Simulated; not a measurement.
Molecule: Zn2, net charge 0, singlet state. 
Geometry from a B3LYP-D3(BJ)/def2-TZVP optimisation:
```
Zn
Zn 1 3.4198
```
Charge 0, spin multiplicity 1.

Basis-set convergence of Hartree-Fock and CCSD(T) correlation energies (hartree) with the program. Valence correlation only, unless marked. Spin-orbit coupling is left out. The frozen core is the preceding noble-gas configuration, with the filled d and f shells of earlier blocks. Non-relativistic.

```csv
basis,functions,E(HF),"E(corr, CCSD(T))"
def2-SVP,62,-3555.11819,-0.57043
def2-TZVPP,128,-3555.60959,-0.93038
def2-QZVPP,200,-3555.68980,-1.00249
```

Extrapolating the two largest sets (X = 3 and 4) as X^-3: E(corr) = (64·(-1.00249) - 27·(-0.93038))/37 = -1.0551 Eh, an estimate of the basis-set limit. The largest set recovers 95.0 % of it, the smallest 54.1 %.
